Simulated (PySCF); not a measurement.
# How methods differ on the ionisation energy of Fr⁴⁴⁺

Fr⁴⁴⁺ [Kr] 4d7 (4F) → Fr⁴⁵⁺ [Kr] 4d6 (5D), as a difference of total energies. Computed with PySCF 2.14 in an uncontracted even-tempered set (18 s from 5 bohr⁻², ratio 2.5; 14 p from 6.4 bohr⁻², ratio 2.5; 9 d from 6.4 bohr⁻², ratio 2.5; 4 f from 31 bohr⁻², ratio 2.7; 3 g from 46 bohr⁻², ratio 2.7), with the spin-free X2C one-electron Hamiltonian (Gaussian nucleus). The calculations carry no spin-orbit coupling.

```tsv
method	ionisation energy (eV)
UHF	2328.9
PW91	2331.4
M06-L	2331.3
```

Spin-orbit coupling is strong in these open shells (close to jj coupling). The scalar numbers leave it out and a first-order estimate fails, so it can dominate the gap to the real levels.

Breit and QED terms and the two-electron picture change are absent.

For comparison: 2317 ± 4 eV (theoretical estimate listed by NIST; NIST Atomic Spectra Database, ionization energies).
